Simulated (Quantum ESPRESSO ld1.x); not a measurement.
ld1.x (Quantum ESPRESSO 7.5) input

```
 &input
    atom='Pa',
    iswitch=1,
    rel=1,
    lsd=1,
    dft='SLA-VWN',
    config='[Kr] 4d10 4f7',
    verbosity='high',
    prefix='ld1',
    max_out_wfc=37,
    file_charge='ld1.rho',
 /
```

Command: `OMP_NUM_THREADS=1 ld1.x < ld1.in > ld1.out`

It prints:

```
     Program LD1 v.7.5 starts

     --------------------------- All-electron run ----------------------------

     scalar relativistic calculation

     atomic number is 91.00
     dft =SLA-VWN   lsd =1 sic =0 latt =0  beta=0.20 tr2=1.0E-14
     Exchange-correlation= SLA-VWN
                           (   1   2   0   0   0   0   0)
     mesh =2141 r(mesh) = 100.39782 a.u. xmin = -8.00 dx = 0.00800
     1 Ry =  13.60569312 eV, c = 137.03599908

     n l     nl                  e(Ry)          e(Ha)          e(eV)
     1 0     1S 1( 1.00)   -8409.485091539   -4204.742545769-114416.8734779
     2 0     2S 1( 1.00)   -1651.768450121    -825.884225061 -22473.4546426
     2 1     2P 1( 3.00)   -1394.664026344    -697.332013172 -18975.3707521
     3 0     3S 1( 1.00)    -493.233863312    -246.616931656  -6710.7885821
     3 1     3P 1( 3.00)    -421.558646921    -210.779323460  -5735.5975834
     4 0     4S 1( 1.00)    -195.377723922     -97.688861961  -2658.2493548
     4 1     4P 1( 3.00)    -170.762564457     -85.381282228  -2323.3430489
     3 2     3D 1( 5.00)    -358.819720378    -179.409860189  -4881.9910019
     4 2     4D 1( 5.00)    -146.426699677     -73.213349838  -1992.2367408
     4 3     4F 1( 7.00)    -121.952983263     -60.976491632  -1659.2548657
     1 0     1S 2( 1.00)   -8409.487056323   -4204.743528162-114416.9002101
     2 0     2S 2( 1.00)   -1651.721180871    -825.860590435 -22472.8115117
     2 1     2P 2( 3.00)   -1394.622551404    -697.311275702 -18974.8064568
     3 0     3S 2( 1.00)    -492.464495399    -246.232247699  -6700.3207984
     3 1     3P 2( 3.00)    -420.754860206    -210.377430103  -5724.6615080
     4 0     4S 2( 1.00)    -194.310974488     -97.155487244  -2643.7354893
     4 1     4P 2( 3.00)    -169.767257962     -84.883628981  -2309.8012142
     3 2     3D 2( 5.00)    -358.182986199    -179.091493099  -4873.3277921
     4 2     4D 2( 5.00)    -145.443572010     -72.721786005  -1978.8606075
     4 3     4F 2( 0.00)    -120.820305498     -60.410152749  -1643.8439996

     final scf error:  9.1E-15 reached in  36 iterations

     Etot =  -52771.243798 Ry,  -26385.621899 Ha, -717989.348837 eV
     Total magnetization:    7.00 Bohr mag.

     Ekin =   62097.993525 Ry,   31048.996762 Ha,  844886.243454 eV
     Encl = -127803.065252 Ry,  -63901.532626 Ha,-1738849.285998 eV
     Eh   =   13716.471035 Ry,    6858.235517 Ha,  186622.095631 eV
     Exc  =    -782.643106 Ry,    -391.321553 Ha,  -10648.401925 eV

     normalization and overlap integrals

     s(1S/1S) =  1.000000  <r> =   0.0139  <r2> =    0.0003  r(max) =   0.0083
     s(1S/2S) = -0.052720
     s(1S/3S) = -0.023116
     s(1S/4S) = -0.012195
     s(2S/2S) =  1.000000  <r> =   0.0582  <r2> =    0.0040  r(max) =   0.0491
     s(2S/3S) = -0.015199
     s(2S/4S) = -0.007614
     s(2P/2P) =  1.000000  <r> =   0.0541  <r2> =    0.0036  r(max) =   0.0418
     s(2P/3P) = -0.011495
     s(2P/4P) = -0.005560
     s(3S/3S) =  1.000000  <r> =   0.1499  <r2> =    0.0257  r(max) =   0.1388
     s(3S/4S) = -0.005659
     s(3P/3P) =  1.000000  <r> =   0.1537  <r2> =    0.0274  r(max) =   0.1410
     s(3P/4P) = -0.004720
     s(4S/4S) =  1.000000  <r> =   0.3150  <r2> =    0.1117  r(max) =   0.3040
     s(4P/4P) =  1.000000  <r> =   0.3344  <r2> =    0.1266  r(max) =   0.3215
     s(3D/3D) =  1.000000  <r> =   0.1396  <r2> =    0.0227  r(max) =   0.1155
     s(3D/4D) = -0.003534
     s(4D/4D) =  1.000000  <r> =   0.3390  <r2> =    0.1315  r(max) =   0.3215
     s(4F/4F) =  1.000000  <r> =   0.3198  <r2> =    0.1168  r(max) =   0.2696
     s(1S/1S) =  1.000000  <r> =   0.0139  <r2> =    0.0003  r(max) =   0.0083
     s(1S/2S) = -0.052722
     s(1S/3S) = -0.023142
     s(1S/4S) = -0.012164
     s(2S/2S) =  1.000000  <r> =   0.0582  <r2> =    0.0040  r(max) =   0.0491
     s(2S/3S) = -0.015216
     s(2S/4S) = -0.007594
     s(2P/2P) =  1.000000  <r> =   0.0541  <r2> =    0.0036  r(max) =   0.0418
     s(2P/3P) = -0.011510
     s(2P/4P) = -0.005541
     s(3S/3S) =  1.000000  <r> =   0.1497  <r2> =    0.0257  r(max) =   0.1388
     s(3S/4S) = -0.005653
     s(3P/3P) =  1.000000  <r> =   0.1535  <r2> =    0.0274  r(max) =   0.1410
     s(3P/4P) = -0.004713
     s(4S/4S) =  1.000000  <r> =   0.3154  <r2> =    0.1120  r(max) =   0.3040
     s(4P/4P) =  1.000000  <r> =   0.3350  <r2> =    0.1271  r(max) =   0.3215
     s(3D/3D) =  1.000000  <r> =   0.1394  <r2> =    0.0227  r(max) =   0.1155
     s(3D/4D) = -0.003525
     s(4D/4D) =  1.000000  <r> =   0.3398  <r2> =    0.1322  r(max) =   0.3215
     s(4F/4F) =  1.000000  <r> =   0.3209  <r2> =    0.1178  r(max) =   0.2718

     ------------------------ End of All-electron run ------------------------
```

Run on one thread of a shared host, so times are rough (Intel(R) Xeon(R) Processor @ 2.60GHz): 0.82 s of CPU time, 0.87 s wall, 36 iterations on 2141 mesh points.
